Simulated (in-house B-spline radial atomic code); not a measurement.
Whole-atom quantities along the 88-electron series, configuration 1s2 2s2 2p6 3s2 3p6 3d10 4s2 4p6 4d10 4f14 5s2 5p6 5d10 5f5/2(2) 6s2 6p6. Breit and QED terms are first order and not part of the total energy; the density at the nucleus is averaged over the nuclear charge. Computed with a radial B-spline atomic code at the basis-set limit: Dirac-Hartree-Fock, jj configuration that fills j = l - 1/2 first, finite nuclei.

```csv
ion,Z,E/Z² (Eh),Σ<r²> (bohr²),n(0)/Z³ (bohr⁻³),Lamb diamagnetic shielding (ppm),repulsion over attraction,Breit energy (eV),self-energy (eV),vacuum polarisation (eV)
Pa3+,91,-3.2934,52.301,6.6885,13674.4,0.138,956.91,879.42,-204.39
U4+,92,-3.314,47.451,6.9203,13934.5,0.13681,995.67,921.85,-217.42
Np5+,93,-3.3348,43.557,7.3567,14200.1,0.13556,1035.83,966.31,-231.84
```

Time and hardware: 3 timed runs behind this took 1.3 to 1.4 s of wall time each, on one thread (processor not recorded).
